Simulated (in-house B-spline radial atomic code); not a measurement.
## Am⁹⁺: 1s1 2s2 2p6 3s2 3p6 (3d3/2)4 (3d5/2)5 4s2 4p6 4d10 4f14 5s2 5p6 5d10 5f3 6s2 6p5 (with a hole in an inner shell)

Level of theory: Dirac-Hartree-Fock, average of the jj configuration, Fermi nucleus of rms radius 5.9048 fm; calculated with a radial B-spline atomic code at the basis-set limit.

Screening seen three ways: the hydrogenic charge with the same mean radius, Z_r = [3n² - l(l+1)]/(2<r>), the one with the same energy, Z_e = n√(-2ε), and Slater's rules. Values are occupation-weighted means over j. An effective charge above Z reflects the relativistic contraction of the inner shells.

| shell | electrons | ε (eV) | <r> (bohr) | Z_r | Z_e | Slater |
| --- | --- | --- | --- | --- | --- | --- |
| 1s | 1 | -127960 | 0.01299 | 115.45 | 96.98 | 95.00 |
| 2s | 2 | -24737 | 0.05328 | 112.61 | 85.28 | 91.70 |
| 2p | 6 | -20916 | 0.04986 | 100.28 | 78.42 | 91.70 |
| 3s | 2 | -6587.7 | 0.1383 | 97.63 | 66.01 | 84.75 |
| 3p | 6 | -5492.4 | 0.1418 | 88.16 | 60.28 | 84.75 |
| 3d | 9 | -4403.3 | 0.1307 | 80.32 | 53.97 | 75.20 |
| 4s | 2 | -1893.1 | 0.2979 | 80.56 | 47.18 | 69.10 |
| 4p | 6 | -1520.1 | 0.318 | 72.33 | 42.28 | 69.10 |
| 4d | 10 | -1098.7 | 0.3296 | 63.71 | 35.95 | 57.85 |
| 4f | 14 | -685.82 | 0.3207 | 56.13 | 28.40 | 46.45 |
| 5s | 2 | -559.17 | 0.6102 | 61.46 | 32.05 | 39.35 |
| 5p | 6 | -433.69 | 0.6754 | 54.05 | 28.23 | 39.35 |
| 5d | 10 | -282.93 | 0.7724 | 44.67 | 22.80 | 25.85 |
| 6s | 2 | -190.92 | 1.239 | 43.59 | 22.48 | 17.05 |
| 6p | 5 | -150.91 | 1.405 | 37.73 | 19.98 | 17.05 |
| 5f | 3 | -150.17 | 0.9647 | 32.65 | 16.61 | 18.30 |

The least bound orbital is 6p3/2 at -144.7 eV, and it is also the most diffuse (<r> = 1.45 bohr). The part-filled 1s shell lies below the filled 6s shell in orbital energy.

For the 1s electron the small component carries 13.8 % of the norm, the zero-frequency Breit interaction raises the level by 214 eV, self-energy by 401.5 eV, and vacuum polarisation lowers it by 105 eV.

The run behind this needed 1.7 s of wall time on one thread (processor not recorded).
